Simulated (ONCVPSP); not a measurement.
## Pseudopotential generation for chromium (Cr): ONCV, PBE, scalar-relativistic.

Input for ONCVPSP 4.0.1:

```
# ATOM AND REFERENCE CONFIGURATION
# atsym  z   nc   nv     iexc    psfile
  Cr 24.00    3    4        4      upf
#
#   n    l    f
    1    0    2.00
    2    0    2.00
    2    1    6.00
    3    0    2.00
    3    1    6.00
    3    2    5.00
    4    0    1.00
#
# PSEUDOPOTENTIAL AND OPTIMIZATION
# lmax
    2
#
#   l,   rc,      ep,       ncon, nbas, qcut
    0    1.75    0.00    4    8    9.00
    1    1.05    0.00    3    7    8.70
    2    2.15    0.00    5    9    6.10
#
# LOCAL POTENTIAL
# lloc, lpopt,  rc(5),   dvloc0
    4    3    1.00    3.00
#
# VANDERBILT-KLEINMAN-BYLANDER PROJECTORs
# l, nproj, debl
    0    2    2.90
    1    2    3.10
    2    2    2.10
#
# MODEL CORE CHARGE
# icmod, fcfact, rcfact
    3    5.75    1.65
#
# LOG DERIVATIVE ANALYSIS
# epsh1, epsh2, depsh
   -4.00    5.00    0.02
#
# OUTPUT GRID
# rlmax, drl
    6.00    0.01
#
# TEST CONFIGURATIONS
# ncnf
    4
# nvcnf
#   n    l    f
    4
    3    0    2.00
    3    1    6.00
    3    2    5.00
    4    0    0.00
#
    4
    3    0    2.00
    3    1    6.00
    3    2    4.00
    4    0    0.00
#
    4
    3    0    2.00
    3    1    6.00
    3    2    3.00
    4    0    0.00
#
    4
    3    0    1.00
    3    1    6.00
    3    2    5.00
    4    0    1.00
#
```

Command:

```bash
oncvpsp.x < Cr.dat > Cr.out
```

Output (shortened: citation, most of the input echo, consistency checks and plot data are left out):

```
ONCVPSP  (Optimized Norm-Conservinng Vanderbilt PSeudopotential)
scalar-relativistic version 4.0.1

#   n    l    f        energy (Ha)
    1    0    2.00    -2.1612152E+02
    2    0    2.00    -2.4517176E+01
    2    1    6.00    -2.0605301E+01
    3    0    2.00    -2.7191384E+00
    3    1    6.00    -1.6700090E+00
    3    2    5.00    -1.0706025E-01
    4    0    1.00    -1.4726729E-01

Reference configufation results
  iterations    45
  all-electron total energy (Ha)   -1.05052795D+03

Begin loop to  construct optimized pseudo wave functions
and semi-local pseudopoentials for all angular momenta

Calculating optimized projector #   1

 for l=   0

    Fraction of norm inside rc  0.979829
    Optimizing pswf for qcut=   8.99 a_B^-1,  ecut=  40.44 Ha
    Residual kinetic energy error=  6.21D-09 Ha

    Energy error per electron        Cutoff
         Ha          eV             Ha
         0.01000     0.27211        7.30
         0.00100     0.02721       17.98
         0.00010     0.00272       24.26
         0.00001     0.00027       28.89

Calculating optimized projector #   2

 for l=   0

    Fraction of norm inside rc  0.066073
    Optimizing pswf for qcut=   8.99 a_B^-1,  ecut=  40.44 Ha
    Residual kinetic energy error=  5.34D-09 Ha

    Energy error per electron        Cutoff
         Ha          eV             Ha
         0.01000     0.27211        5.18
         0.00100     0.02721       13.80
         0.00010     0.00272       22.86
         0.00001     0.00027       28.67

   Wellstate for l =  1  n =  5
     eigenvalue =   1.4300
     asymptotic potential =   1.9300
     half-point radius =  3.7026

Calculating optimized projector #   1

 for l=   1

    Fraction of norm inside rc  0.645960
    Optimizing pswf for qcut=   8.69 a_B^-1,  ecut=  37.73 Ha
    Residual kinetic energy error=  3.32D-05 Ha

    Energy error per electron        Cutoff
         Ha          eV             Ha
         0.01000     0.27211       19.72
         0.00100     0.02721       25.14
         0.00010     0.00272       30.06
         0.00001     0.00027      138.26

Calculating optimized projector #   2

 for l=   1

    Fraction of norm inside rc  0.044361
    Optimizing pswf for qcut=   8.69 a_B^-1,  ecut=  37.73 Ha
    Residual kinetic energy error=  1.30D-05 Ha

    Energy error per electron        Cutoff
         Ha          eV             Ha
         0.01000     0.27211       16.23
         0.00100     0.02721       22.25
         0.00010     0.00272       27.35
         0.00001     0.00027       41.93

   Wellstate for l =  2  n =  5
     eigenvalue =   1.9929
     asymptotic potential =   2.4929
     half-point radius =  3.7098

Calculating optimized projector #   1

 for l=   2

    Fraction of norm inside rc  0.805358
    Optimizing pswf for qcut=   6.09 a_B^-1,  ecut=  18.56 Ha
    Residual kinetic energy error=  1.56D-03 Ha

    Energy error per electron        Cutoff
         Ha          eV             Ha
         0.01000     0.27211       15.75
         0.00100     0.02721       21.58
         0.00010     0.00272       60.41
         0.00001     0.00027       69.69

Calculating optimized projector #   2

 for l=   2

    Fraction of norm inside rc  0.274303
    Optimizing pswf for qcut=   6.09 a_B^-1,  ecut=  18.56 Ha
    Residual kinetic energy error=  1.46D-02 Ha

    Energy error per electron        Cutoff
         Ha          eV             Ha
         0.01000     0.27211       19.83
         0.00100     0.02721       67.02
         0.00010     0.00272       80.63
         0.00001     0.00027       88.06

Construct Vanderbilt / Kleinmman-Bylander projectors

B matrix Hermiticity error, ll=   0
   1   2    1.7947E-04

  Orthonormal projector coefficients  5.5530E+00  1.2504E+00

B matrix Hermiticity error, ll=   1
   1   2   -3.0158E-04

  Orthonormal projector coefficients  1.2300E+00 -6.4789E-01

B matrix Hermiticity error, ll=   2
   1   2   -1.2055E-04

  Orthonormal projector coefficients -4.2089E+00 -1.8935E+00

Model core correction analysis
  based on d2Exc/dn_idn_j

d2excae - all-electron derivatives

   -4.180235D-02   -3.826241D-02   -2.366861D-02   -1.802919D-03
   -3.826274D-02   -3.623130D-02   -2.358604D-02   -2.225101D-03
   -2.366913D-02   -2.358634D-02   -2.132439D-02   -1.001994D-02
   -1.802591D-03   -2.224368D-03   -1.001582D-02   -3.307254D-02

d2excps - pseudofunction derivatives with no core correction

   -5.251112D-02   -4.125002D-02   -1.953532D-02   -2.603381D-03
   -4.125101D-02   -3.908500D-02   -2.194390D-02   -2.434353D-03
   -1.953526D-02   -2.194391D-02   -2.390009D-02   -9.624639D-03
   -2.603837D-03   -2.433680D-03   -9.620551D-03   -3.298171D-02

rms 2nd derivative error    3.433012E-03

rmatch, rhocmatch    0.4766   23.9472

Teter function model core charge with specified parameters

d2excps - pseudofunction derivatives with core correction

   -3.458899D-02   -3.270853D-02   -1.865217D-02   -1.587812D-03
   -3.270844D-02   -3.314753D-02   -2.137919D-02   -1.962408D-03
   -1.865205D-02   -2.137913D-02   -2.415393D-02   -9.557275D-03
   -1.587470D-03   -1.961689D-03   -9.553191D-03   -3.292478D-02

rms 2nd derivative error    3.464124E-03

Pseudoatom total energy  -84.685788

Diagnostic tests using Vanderbilt-Kleinman-Bylander pseudopotentials
  1 or more projectors used as specified by nproj input data

   l    rcore       rmatch      e in        delta e   norm test  slope test

   0   1.7560230   1.8093397  -2.7191384   0.0000026   1.0001510   1.0001320
   0   1.7560230   1.8093397  -0.1472673   0.0000013   1.0000186   1.0000140

   1   1.0560922   1.0881575  -1.6700090   0.0000195   1.0001430   1.0002181
   1   1.0560922   1.0881575   1.4299910   0.0000174   1.0003677   1.0003677

   2   2.1520956   2.2174378  -0.1070602  -0.0000003   1.0000537   1.0000570
   2   2.1520956   2.2174378   1.9929398   0.0000180   1.0000710   1.0000710

 Testing for bound ghosts
   n   l    E NL Schr. Eq   E Basis Diag.   E Cutoff

   1   0       -2.719136       -2.719131     85.92
   2   0       -0.147266       -0.093058     85.92

   2   1       -1.669989       -1.667829    199.06

   3   2       -0.107061       -0.105635     95.73

 Testing for highly-localized positive-energy ghosts
       l    <radius>/rc     E Basis Diag.   E Cutoff

Test configuration 0

   n   l     f        eae           eps        diff
   1   0  2.0000 -216.12151506
   2   0  2.0000  -24.51717551
   2   1  6.0000  -20.60530078
   3   0  2.0000   -2.71913842   -2.71913584    2.58D-06
   3   1  6.0000   -1.67000899   -1.66998949    1.95D-05
   3   2  5.0000   -0.10706025   -0.10706054   -2.97D-07
   4   0  1.0000   -0.14726729   -0.14726600    1.29D-06

    Total energies and differences
      AE_ref= -1.05052795D+03  AE_tst= -1.05052795D+03  dif=  0.00D+00
      PS_ref= -8.46857876D+01  PS_tst= -8.46857876D+01  dif=  7.11D-13
      PSP excitation error= -7.11D-13

Test configuration 1

   n   l     f        eae           eps        diff
   1   0  2.0000 -216.38041077
   2   0  2.0000  -24.76630002
   2   1  6.0000  -20.85527375
   3   0  2.0000   -2.97610283   -2.97802533   -1.92D-03
   3   1  6.0000   -1.92842173   -1.92915272   -7.31D-04
   3   2  5.0000   -0.36288425   -0.36414689   -1.26D-03

    Total energies and differences
      AE_ref= -1.05052795D+03  AE_tst= -1.05027432D+03  dif=  2.54D-01
      PS_ref= -8.46857876D+01  PS_tst= -8.44325200D+01  dif=  2.53D-01
      PSP excitation error=  3.64D-04

Test configuration 2

   n   l     f        eae           eps        diff
   1   0  2.0000 -216.90515256
   2   0  2.0000  -25.30647823
   2   1  6.0000  -21.39391800
   3   0  2.0000   -3.49658088   -3.49395723    2.62D-03
   3   1  6.0000   -2.44236908   -2.44012870    2.24D-03
   3   2  4.0000   -0.83993251   -0.83541034    4.52D-03

    Total energies and differences
      AE_ref= -1.05052795D+03  AE_tst= -1.04968441D+03  dif=  8.44D-01
      PS_ref= -8.46857876D+01  PS_tst= -8.38429665D+01  dif=  8.43D-01
      PSP excitation error=  7.25D-04

Test configuration 3

psatom: WARNING lschvkbb convergence error n,l,iter=   3   2   3
ea(ii),et,emin,emax -1.070605E-01 -1.177666E-01 -1.177666E-01 -1.177666E-01
run_config: WARNING for fully non-local PS atom, stg. 1
 WARNING no output for configuration 4

Test configuration 4

   n   l     f        eae           eps        diff
   1   0  2.0000 -216.75539299
   2   0  2.0000  -25.07032269
   2   1  6.0000  -21.16536333
   3   0  1.0000   -3.21169632   -3.26981087   -5.81D-02
   3   1  6.0000   -2.15532420   -2.19296343   -3.76D-02
   3   2  5.0000   -0.54856181   -0.54495771    3.60D-03
   4   0  1.0000   -0.42450312   -0.42692470   -2.42D-03

    Total energies and differences
      AE_ref= -1.05052795D+03  AE_tst= -1.04757880D+03  dif=  2.95D+00
      PS_ref= -8.46857876D+01  PS_tst= -8.17075552D+01  dif=  2.98D+00
      PSP excitation error= -2.91D-02
```

The run took about 5.1 s on one core of a shared server CPU.
